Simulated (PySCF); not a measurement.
How the method moves the HOMO and LUMO of `CC(C)O[SiH2]O`

Compound: C3H10O2Si.
Numbering: `[CH3:1][CH:2]([CH3:3])[O:4][SiH2:5][OH:6]` (hydrogens: H7, H8, H9 on C1; H10 on C2; H11, H12, H13 on C3; H14, H15 on Si5; H16 on O6)

Geometry (PBE0-D3(BJ)/def2-SVP, Å), atoms numbered from 1 in this order:
```
atom  x, y, z in Å
C1    -1.4682   -1.2539   -0.3738
C2    -0.6310   -0.1368    0.2176
C3    -1.3298    1.2107    0.1595
O4     0.5899   -0.0832   -0.4953
Si5    2.0577    0.4341    0.0752
O6     3.2568   -0.5271   -0.5392
H7    -1.6832   -1.0446   -1.4329
H8    -2.4222   -1.3599    0.1639
H9    -0.9269   -2.2096   -0.3179
H10   -0.4204   -0.3771    1.2800
H11   -0.7123    1.9957    0.6232
H12   -1.5137    1.4952   -0.8881
H13   -2.2942    1.1810    0.6889
H14    2.3984    1.8023   -0.3908
H15    1.9831    0.3788    1.5718
H16    3.1461   -1.4750   -0.4191
```

Basis pcSseg-1 throughout (PySCF), one geometry. Geometry: PBE0-D3(BJ)/def2-SVP, one conformer, isolated molecule.

Task: How do the orbital energies, the gap and the dipole change with the method?

Result: 
```
   method                    kind  HOMO (eV)  LUMO (eV)  gap (eV)  μ (D)  SCF cycles
     BLYP                     GGA      -6.47       0.08      6.55   2.10          15
     OPBE                     GGA      -6.54       0.27      6.81   2.10          16
      PBE                     GGA      -6.57       0.02      6.60   2.10          15
    B97-D                     GGA      -6.61       0.18      6.79   2.13          15
     BP86                     GGA      -6.69       0.03      6.72   2.13          15
      LDA                     LDA      -6.70      -0.21      6.49   2.18          15
      KT2                     GGA      -6.70      -0.12      6.58   2.05          16
      KT3                     GGA      -6.71      -0.07      6.64   2.03          16
    B97-2           global hybrid      -7.84       0.96      8.80   2.21          13
    B3LYP           global hybrid      -7.86       0.66      8.52   2.20          13
     PBE0           global hybrid      -8.10       0.95      9.05   2.22          14
 mPW1PW91           global hybrid      -8.14       0.95      9.10   2.24          13
CAM-B3LYP  range-separated hybrid      -9.53       1.90     11.43   2.27          13
BHandHLYP           global hybrid      -9.57       1.79     11.35   2.33          13
  wB97X-D  range-separated hybrid     -10.02       2.78     12.80   2.26          14
  LC-wPBE  range-separated hybrid     -10.86       3.23     14.10   2.32          16
       HF            Hartree–Fock     -11.87       4.14     16.01   2.48          10
```

The HOMO spans 5.40 eV, from BLYP down to HF, and the gap runs from 6.49 eV (LDA) to 16.01 eV (HF). Over the methods BLYP (0 %), OPBE (0 %), PBE (0 %), B97-D (0 %), BP86 (0 %), LDA (0 %), KT2 (0 %), KT3 (0 %), B97-2 (21 %), B3LYP (20 %), PBE0 (25 %), mPW1PW91 (25 %), BHandHLYP (50 %), HF (100 %), a straight line through the gap against the share of exact exchange rises by 0.94 eV for each 10 % (correlation coefficient 0.999). The dipole ranges from 2.03 D (KT3) to 2.48 D (HF). This basis has no diffuse functions.

The vertical ΔSCF ionisation energy at PBE0/def2-SVPD is 10.07 eV; −ε(HOMO) comes closest to it with wB97X-D (10.02 eV).

Run times: 17 timed runs behind this (inputs of 16 atoms) took 7.5 s to 6.2 min of wall time each (median 25 s), on one thread of Arm Neoverse N1 (where recorded). Of these: HF/pcSseg-1 NMR shielding, 7.5 s; wB97X-D/pcSseg-1 NMR shielding, 17 s; BLYP/pcSseg-1 NMR shielding, 25 s; PBE0/pcSseg-1 NMR shielding, 26 s; B97-D/pcSseg-1 NMR shielding, 38 s; TDDFT PBE0/def2-SVPD, 6.2 min. The times give a sense of scale, and aren't a controlled comparison. Some hosts were shared with other jobs, which can slow a run.
